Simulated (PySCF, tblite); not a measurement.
Isomers of C8H13PS, one GFN2-xTB conformer each. Single-point energies are computed at PBE0/pcSseg-1 (PySCF, gas phase, no added dispersion term), electronic only.

```
          SMILES  GFN2-xTB relative energy (kJ/mol)
Cc1pcsc1C(C)(C)C                                0.0
CC(C)(C)Pc1cccs1                                6.0
  CC(C)CPc1cccs1                                8.2
CSCP1C=CC(C)C=C1                              115.8
C=CC1=CCP(CSC)C1                               95.1
```

Conformers: `[CH3:1][C:2]([CH3:3])([CH3:4])[PH:5][c:6]1[cH:7][cH:8][cH:9][s:10]1` with C2–P5–C6–C7 -92°; `[CH3:1][CH:2]([CH3:3])[CH2:4][PH:5][c:6]1[cH:7][cH:8][cH:9][s:10]1` with C1–C2–C4–P5 67°, C2–C4–P5–C6 -178°, C4–P5–C6–C7 -116°; `[CH3:1][S:2][CH2:3][P:4]1[CH:5]=[CH:6][CH:7]([CH3:8])[CH:9]=[CH:10]1` with C1–S2–C3–P4 176°, S2–C3–P4–C5 171°, C3–P4–C5–C6 -134°, C5–C6–C7–C8 -82°, C6–C7–C9–C10 -39°, C3–P4–C10–C9 132°; `[CH2:1]=[CH:2][C:3]1=[CH:4][CH2:5][P:6]([CH2:7][S:8][CH3:9])[CH2:10]1` with C1–C2–C3–C4 177°, C5–P6–C7–S8 163°, P6–C7–S8–C9 64°, C3–C4–C5–P6 -13°, C4–C5–P6–C7 -81°, C5–P6–C10–C3 -16°, C2–C3–C10–P6 -169°.

Q: What does PBE0/pcSseg-1 give for the same structures?

A: 
```json
{"SMILES": "Cc1pcsc1C(C)(C)C", "PBE0/pcSseg-1 E (Eh)": "-1051.49382", "PBE0/pcSseg-1 (kJ/mol)": "0.0", "GFN2-xTB (kJ/mol)": "0.0", "point group": "C1"}
{"SMILES": "CC(C)(C)Pc1cccs1", "PBE0/pcSseg-1 E (Eh)": "-1051.49213", "PBE0/pcSseg-1 (kJ/mol)": "4.4", "GFN2-xTB (kJ/mol)": "6.0", "point group": "C1"}
{"SMILES": "CC(C)CPc1cccs1", "PBE0/pcSseg-1 E (Eh)": "-1051.48737", "PBE0/pcSseg-1 (kJ/mol)": "16.9", "GFN2-xTB (kJ/mol)": "8.2", "point group": "C1"}
{"SMILES": "C=CC1=CCP(CSC)C1", "PBE0/pcSseg-1 E (Eh)": "-1051.46667", "PBE0/pcSseg-1 (kJ/mol)": "71.3", "GFN2-xTB (kJ/mol)": "95.1", "point group": "C1"}
{"SMILES": "CSCP1C=CC(C)C=C1", "PBE0/pcSseg-1 E (Eh)": "-1051.45594", "PBE0/pcSseg-1 (kJ/mol)": "99.4", "GFN2-xTB (kJ/mol)": "115.8", "point group": "C1"}
```

Both levels put the same isomer lowest; measured from each level's own lowest isomer, the values differ by up to 23.8 kJ/mol (C=CC1=CCP(CSC)C1: 95.1 against 71.3). As drawn, the lowest has an aromatic ring and a quaternary carbon, which the highest lacks; the highest has a C=C bond outside aromatic rings, which the lowest lacks. Neighbours about 10 kJ/mol apart or less (Cc1pcsc1C(C)(C)C and CC(C)(C)Pc1cccs1) can change places with a better method, another conformer or zero-point energy.

Q: Which frontier levels, dipoles and rotational constants go with these structures?

A: 
```json
{"SMILES": "Cc1pcsc1C(C)(C)C", "HOMO (eV, PBE0/pcSseg-1)": "-6.65", "LUMO (eV)": "-1.11", "dipole (D)": "2.09", "A, B, C (MHz)": "1524, 850.8, 622.8"}
{"SMILES": "CC(C)(C)Pc1cccs1", "HOMO (eV, PBE0/pcSseg-1)": "-6.45", "LUMO (eV)": "-0.74", "dipole (D)": "1.36", "A, B, C (MHz)": "1979, 624.3, 591.4"}
{"SMILES": "CC(C)CPc1cccs1", "HOMO (eV, PBE0/pcSseg-1)": "-6.29", "LUMO (eV)": "-0.60", "dipole (D)": "1.44", "A, B, C (MHz)": "2495, 485.1, 439.7"}
{"SMILES": "C=CC1=CCP(CSC)C1", "HOMO (eV, PBE0/pcSseg-1)": "-6.26", "LUMO (eV)": "-0.79", "dipole (D)": "1.32", "A, B, C (MHz)": "1543, 624.9, 506.2"}
{"SMILES": "CSCP1C=CC(C)C=C1", "HOMO (eV, PBE0/pcSseg-1)": "-6.39", "LUMO (eV)": "-0.14", "dipole (D)": "2.39", "A, B, C (MHz)": "2707, 479.6, 453.1"}
```

Q: What happens when harmonic zero-point energies from GFN2-xTB frequencies are added?

A: 
```
          SMILES  ZPE (kJ/mol)  electronic (kJ/mol)  with ZPE (kJ/mol)
Cc1pcsc1C(C)(C)C         495.4                  0.0                4.9
CC(C)(C)Pc1cccs1         486.1                  4.4                0.0
  CC(C)CPc1cccs1         487.4                 16.9               13.9
C=CC1=CCP(CSC)C1         482.8                 71.3               63.6
CSCP1C=CC(C)C=C1         485.5                 99.4               94.4
```

The zero-point energies span 12.6 kJ/mol. CC(C)(C)Pc1cccs1 becomes the lowest.

Q: As an exercise, what shares would exp(−E/RT) give at 2000 K from these electronic energies alone (no entropy, no degeneracies)?

A: RT = 16.629 kJ/mol: Cc1pcsc1C(C)(C)C 46.7 %, CC(C)(C)Pc1cccs1 35.7 %, CC(C)CPc1cccs1 16.8 %, C=CC1=CCP(CSC)C1 0.6 %, CSCP1C=CC(C)C=C1 0.1 %.

Wall-clock times with 23 atoms in the input, where recorded: PBE0/pcSseg-1 NMR shielding in PySCF (5 runs), 60 s to 2.5 min each. They ran on one thread of Arm Neoverse V1 or Arm Neoverse V2 (where recorded). Each time covers all that its run computed. Some hosts were shared with other jobs, which can slow a run.
